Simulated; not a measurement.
Species: Fr+. Configuration: [Rn]. Method: Dirac Kohn-Sham, BLYP, spin-unpolarised, spherical densities, finite nucleus; Fermi nuclear charge, rms radius 5.6951 fm; computed with a radial shooting solver on a logarithmic mesh with Libxc functionals.

Normalised radial functions P(r) = r R(r) (large component), r in bohr:

r           5d3/2    5d5/2    6s1/2
0.002224   0.0003   0.0001   0.0801
0.002589   0.0004   0.0002   0.0864
0.003014   0.0005   0.0002   0.0925
0.003508   0.0008   0.0004   0.0981
0.004084   0.0011   0.0006   0.1029
0.004755   0.0016   0.0009   0.1064
0.005491   0.0023   0.0013   0.1081
0.006393   0.0032   0.0020   0.1074
0.007442   0.0047   0.0030   0.1037
0.008664   0.0067   0.0045   0.0961
0.01009    0.0097   0.0067   0.0838
0.01174    0.0139   0.0100   0.0662
0.01356    0.0195   0.0146   0.0443
0.01579    0.0277   0.0214   0.0157
0.01838    0.0391   0.0310  -0.0181
0.0214     0.0546   0.0445  -0.0553
0.02491    0.0755   0.0629  -0.0932
0.02877    0.1013   0.0862  -0.1260
0.03349    0.1358   0.1179  -0.1524
0.03899    0.1784   0.1578  -0.1642
0.04539    0.2287   0.2058  -0.1552
0.05284    0.2843   0.2604  -0.1210
0.06151    0.3407   0.3173  -0.0607
0.07104    0.3876   0.3672   0.0158
0.0827     0.4197   0.4053   0.1052
0.09627    0.4202   0.4152   0.1842
0.1121     0.3749   0.3824   0.2289
0.1305     0.2732   0.2948   0.2176
0.1519     0.1133   0.1484   0.1396
0.1754    -0.0802  -0.0358   0.0128
0.2042    -0.3002  -0.2528  -0.1451
0.2377    -0.4916  -0.4511  -0.2765
0.2768    -0.6024  -0.5791  -0.3261
0.3222    -0.5880  -0.5901  -0.2586
0.3721    -0.4402  -0.4696  -0.0906
0.4332    -0.1557  -0.2111   0.1482
0.5043     0.2132   0.1410   0.3681
0.5871     0.5939   0.5186   0.4815
0.6835     0.9097   0.8455   0.4314
0.7957     1.1002   1.0581   0.2152
0.9189     1.1416   1.1251  -0.0934
1.07       1.0516   1.0601  -0.4418
1.245      0.8673   0.8939  -0.7237
1.45       0.6444   0.6795  -0.8778
1.688      0.4315   0.4663  -0.8885
1.965      0.2594   0.2880  -0.7811
2.269      0.1439   0.1644  -0.6156
2.642      0.0683   0.0807  -0.4255
3.075      0.0281   0.0346  -0.2599
3.58       0.0099   0.0127  -0.1394
4.168      0.0029   0.0039  -0.0648
4.852      0.0007   0.0010  -0.0256
5.604      0.0001   0.0002  -0.0089
6.524      0.0000   0.0000  -0.0024
7.595      0.0000   0.0000  -0.0005

5d3/2: eigenvalue -65.262 eV, 2 radial nodes at r = 0.166, 0.463 bohr, <r> = 1.02 bohr, 90 % of the charge inside 1.50 bohr. 5d5/2: eigenvalue -60.294 eV, 2 radial nodes at r = 0.171, 0.476 bohr, <r> = 1.05 bohr, 90 % of the charge inside 1.55 bohr. 6s1/2: eigenvalue -33.327 eV, 5 radial nodes at r = 0.0170, 0.0691, 0.178, 0.395, 0.882 bohr, <r> = 1.76 bohr, 90 % of the charge inside 2.53 bohr.

Timing: the run behind this took 0.17 s (wall time) on one thread (processor not recorded).
